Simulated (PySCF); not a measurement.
C4H5Si, charge +1, singlet, geometry from GFN2-xTB (a state made from the parent by changing its charge), with bond 6-1 at 1.5 times its length; PBE/STO-3G run with PySCF.

The PySCF input:
```python
from pyscf import gto, scf, dft

mol = gto.M(
    atom='''
C    -0.587223   -1.342331   -0.016655
C     0.724839   -1.115559   -0.214029
Si    1.004106    0.745844   -0.102624
C    -0.829713    1.037659    0.224748
C    -1.438904   -0.162664    0.223734
H    -1.253359   -2.817233   -0.031503
H     1.442158   -1.897727   -0.398608
H     2.163140    1.606766   -0.221082
H    -1.348344    1.967412    0.389020
H    -2.497121   -0.295300    0.387175
''',
    basis='sto-3g',
    charge=1,
    spin=0,
    verbose=4,
)

mf = dft.RKS(mol)
mf.xc = 'pbe'
mf.kernel()
mo_i, mo_e, stable_i, stable_e = mf.stability(internal=True, external=True, return_status=True, nroots=6, tol=1e-6)
print('internally stable:', stable_i, ' externally stable:', stable_e)
if not stable_e:
    umf = mf.to_uhf() if not hasattr(mf, 'xc') else mf.to_uks()
    umf.scf_summary = {}
    umf.kernel(umf.make_rdm1(mo_e, umf.mo_occ))
mf.analyze()
```

**Question.** What does PySCF print? Leave out banner, timings and long lists.

**Answer.** 
```
PySCF version 2.14.0

[INPUT] verbose = 4
[INPUT] num. atoms = 10
[INPUT] num. electrons = 42
[INPUT] charge = 1
[INPUT] spin (= nelec alpha-beta = 2S) = 0
[INPUT] symmetry False subgroup None
[INPUT] Mole.unit = angstrom
[INPUT] Symbol           X                Y                Z      unit          X                Y                Z       unit  Magmom
[INPUT]  1 C     -0.587223000000  -1.342331000000  -0.016655000000 AA   -1.109690644045  -2.536637958514  -0.031473388605 Bohr   0.0
[INPUT]  2 C      0.724839000000  -1.115559000000  -0.214029000000 AA    1.369747194404  -2.108100985794  -0.404456192715 Bohr   0.0
[INPUT]  3 Si     1.004106000000   0.745844000000  -0.102624000000 AA    1.897485340033   1.409440891650  -0.193931253807 Bohr   0.0
[INPUT]  4 C     -0.829713000000   1.037659000000   0.224748000000 AA   -1.567930331991   1.960891320690   0.424712167044 Bohr   0.0
[INPUT]  5 C     -1.438904000000  -0.162664000000   0.223734000000 AA   -2.719134479541  -0.307390410326   0.422795984753 Bohr   0.0
[INPUT]  6 H     -1.253359000000  -2.817233000000  -0.031503000000 AA   -2.368505245759  -5.323798799087  -0.059532042102 Bohr   0.0
[INPUT]  7 H      1.442158000000  -1.897727000000  -0.398608000000 AA    2.725283648351  -3.586184289192  -0.753259951061 Bohr   0.0
[INPUT]  8 H      2.163140000000   1.606766000000  -0.221082000000 AA    4.087742169092   3.036347686263  -0.417784431071 Bohr   0.0
[INPUT]  9 H     -1.348344000000   1.967412000000   0.389020000000 AA   -2.548000881701   3.717869854183   0.735141256978 Bohr   0.0
[INPUT] 10 H     -2.497121000000  -0.295300000000   0.387175000000 AA   -4.718874789900  -0.558036124584   0.731654712278 Bohr   0.0

nuclear repulsion = 188.954342803395
number of shells = 22
number of NR pGTOs = 102
number of NR cGTOs = 34
basis = sto-3g
ecp = {}

******** <class 'pyscf.dft.rks.RKS'> ********
method = RKS
initial guess = minao
damping factor = 0
level_shift factor = 0
DIIS = <class 'pyscf.scf.diis.CDIIS'>
diis_start_cycle = 1
diis_space = 8
diis_damp = 0
SCF conv_tol = 1e-09
SCF conv_tol_grad = None
SCF max_cycles = 50
direct_scf = True
direct_scf_tol = 1e-13
XC library pyscf.dft.libxc version 7.1.2
    S. Lehtola, C. Steigemann, M. J. T. Oliveira, and M. A. L. Marques,  SoftwareX 7, 1–5 (2018)
XC functionals = pbe
    J. P. Perdew, K. Burke, and M. Ernzerhof,  Phys. Rev. Lett. 77, 3865 (1996)
    J. P. Perdew, K. Burke, and M. Ernzerhof,  Phys. Rev. Lett. 78, 1396 (1997)
    J. P. Perdew, K. Burke, and M. Ernzerhof,  Phys. Rev. Lett. 77, 3865 (1996)
    J. P. Perdew, K. Burke, and M. Ernzerhof,  Phys. Rev. Lett. 78, 1396 (1997)
radial grids:
    Treutler-Ahlrichs [JCP 102, 346 (1995); DOI:10.1063/1.469408] (M4) radial grids

becke partition: Becke, JCP 88, 2547 (1988); DOI:10.1063/1.454033
pruning grids: <function nwchem_prune>
grids dens level: 3
symmetrized grids: False
atomic radii adjust function: <function treutler_atomic_radii_adjust>
small_rho_cutoff = 0
Set gradient conv threshold to 3.16228e-05
Initial guess from minao.
tot grids = 124696
init E= -439.463640247888
cycle= 1 E= -438.874276565736  delta_E= 0.589  |g|= 0.394  |ddm|= 4.36
cycle= 2 E= -438.107147195908  delta_E= 0.767  |g|= 1.15  |ddm|= 3.27
cycle= 3 E= -438.924961368772  delta_E= -0.818  |g|= 0.18  |ddm|= 3.11
cycle= 4 E= -438.931630615026  delta_E= -0.00667  |g|= 0.169  |ddm|= 0.37
cycle= 5 E= -438.939716977927  delta_E= -0.00809  |g|= 0.0498  |ddm|= 0.23
cycle= 6 E= -438.940671992196  delta_E= -0.000955  |g|= 0.0183  |ddm|= 0.107
cycle= 7 E= -438.940794969008  delta_E= -0.000123  |g|= 0.00771  |ddm|= 0.0396
cycle= 8 E= -438.940807832883  delta_E= -1.29e-05  |g|= 0.00533  |ddm|= 0.0178
cycle= 9 E= -438.940818201775  delta_E= -1.04e-05  |g|= 0.000295  |ddm|= 0.00932
cycle= 10 E= -438.940818227361  delta_E= -2.56e-08  |g|= 0.000169  |ddm|= 0.00106
cycle= 11 E= -438.940818243659  delta_E= -1.63e-08  |g|= 1.29e-05  |ddm|= 0.000479
cycle= 12 E= -438.94081824374  delta_E= -8.17e-11  |g|= 1.77e-06  |ddm|= 2.39e-05
Extra cycle  E= -438.940818243732  delta_E= 8.07e-12  |g|= 4.92e-06  |ddm|= 1.51e-05
converged SCF energy = -438.940818243732
rhf_internal: lowest eigs of H = [0.24830781 0.43146692 0.65917327 0.80895634 0.85619107 0.87087841]
<class 'pyscf.dft.rks.RKS'> wavefunction is stable in the internal stability analysis
rhf_real2complex: lowest eigs of H = [0.04130303 0.09949913 0.15220354 0.15496691 0.19689867 0.20793014]
<class 'pyscf.dft.rks.RKS'> wavefunction is stable in the real -> complex stability analysis
rhf_external: lowest eigs of H = [0.01457864 0.0843696  0.1030578  0.1322295  0.13775573 0.1490639 ]
<class 'pyscf.dft.rks.RKS'> wavefunction is stable in the RHF/RKS -> UHF/UKS stability analysis
internally stable: True  externally stable: True
**** SCF Summaries ****
Total Energy =                        -438.940818243732281
Nuclear Repulsion Energy =             188.954342803394923
One-electron Energy =                 -969.390283837807033
Two-electron Energy =                  341.495122790679829
Two-electron Coulomb Energy =          385.122594814627632
DFT Exchange-Correlation Energy =      -43.627472023947789
**** MO energy ****
MO #1   energy= -65.0071728667244  occ= 2
MO #2   energy= -9.95104981477227  occ= 2
MO #3   energy= -9.94979075718543  occ= 2
MO #4   energy= -9.90954655829152  occ= 2
MO #5   energy= -9.90262213481868  occ= 2
MO #6   energy= -5.19183495383016  occ= 2
MO #7   energy= -3.55930387393474  occ= 2
MO #8   energy= -3.55283887439715  occ= 2
MO #9   energy= -3.5494617080731   occ= 2
MO #10  energy= -0.930041752455087 occ= 2
MO #11  energy= -0.81392876563869  occ= 2
MO #12  energy= -0.737563109439354 occ= 2
MO #13  energy= -0.652877948716634 occ= 2
MO #14  energy= -0.625983939802796 occ= 2
MO #15  energy= -0.588227275797971 occ= 2
MO #16  energy= -0.522984315219416 occ= 2
MO #17  energy= -0.511953003064847 occ= 2
MO #18  energy= -0.470020865108745 occ= 2
MO #19  energy= -0.467257506477861 occ= 2
MO #20  energy= -0.41455271271429  occ= 2
MO #21  energy= -0.356356957321569 occ= 2
MO #22  energy= -0.315054391358903 occ= 0
MO #23  energy= -0.144330869942253 occ= 0
MO #24  energy= -0.141689166007493 occ= 0
MO #25  energy= -0.0931262476618703 occ= 0
MO #26  energy= -0.0715447959962469 occ= 0
MO #27  energy= -0.0309493278567759 occ= 0
MO #28  energy= 0.122577363507115  occ= 0
MO #29  energy= 0.159838652339905  occ= 0
 ** Mulliken pop on meta-lowdin orthogonal AOs  **
 ** Mulliken pop  **
pop of  0 C 1s            1.99967
pop of  0 C 2s            1.15896
pop of  0 C 2px           0.98837
pop of  0 C 2py           0.97201
pop of  0 C 2pz           0.83433
pop of  1 C 1s            1.99960
pop of  1 C 2s            1.10217
pop of  1 C 2px           1.03419
pop of  1 C 2py           0.99888
pop of  1 C 2pz           1.04791
pop of  2 Si 1s           1.99999
pop of  2 Si 2s           1.99953
pop of  2 Si 3s           1.29249
pop of  2 Si 2px          1.99764
pop of  2 Si 2py          1.99791
pop of  2 Si 2pz          1.99863
pop of  2 Si 3px          0.80795
pop of  2 Si 3py          0.80619
pop of  2 Si 3pz          0.24101
pop of  3 C 1s            1.99960
pop of  3 C 2s            1.10305
pop of  3 C 2px           0.99458
pop of  3 C 2py           1.04474
pop of  3 C 2pz           1.01877
pop of  4 C 1s            1.99960
pop of  4 C 2s            1.05793
pop of  4 C 2px           1.04919
pop of  4 C 2py           0.99485
pop of  4 C 2pz           0.88828
pop of  5 H 1s            0.88737
pop of  6 H 1s            0.90101
pop of  7 H 1s            0.98761
pop of  8 H 1s            0.90099
pop of  9 H 1s            0.89499
 ** Mulliken atomic charges  **
charge of    0C =      0.04666
charge of    1C =     -0.18276
charge of    2Si =      0.85866
charge of    3C =     -0.16074
charge of    4C =      0.01015
charge of    5H =      0.11263
charge of    6H =      0.09899
charge of    7H =      0.01239
charge of    8H =      0.09901
charge of    9H =      0.10501

WARN: System has nonzero charge 1; the dipole moment is origin-dependent.
Location of origin: [0. 0. 0.]

Dipole moment(X, Y, Z, Debye):  2.01712,  1.32738, -0.22062
```
